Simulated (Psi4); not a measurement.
A dimer, C2H7Al ··· CO (SMILES [CH3][AlH][CH3] and [C-]#[O+]); the first 10 atoms form monomer A.

```
12

Al     0.5832    -0.1575    -0.4610
C     -0.4205    -1.6105     0.3871
H     -0.0922    -2.6028     0.0727
H     -1.4907    -1.5267     0.1717
H     -0.3261    -1.5600     1.4772
C      0.0773     1.7032    -0.1152
H      0.7468     2.4268    -0.5838
H      0.0558     1.9117     0.9594
H     -0.9352     1.9024    -0.4827
H      1.8016    -0.4867    -1.4254
C      0.1222    -0.9430    -2.2091
O      0.1562    -1.9794    -2.6450
```

What interaction energy does SAPT0/jun-cc-pVDZ, frozen core (Psi4) give, and which attractive term is the largest?

Total 58.36 kJ/mol: electrostatics -229.15, exchange 497.64, induction -147.13, dispersion -62.99. The most attractive term is electrostatics.
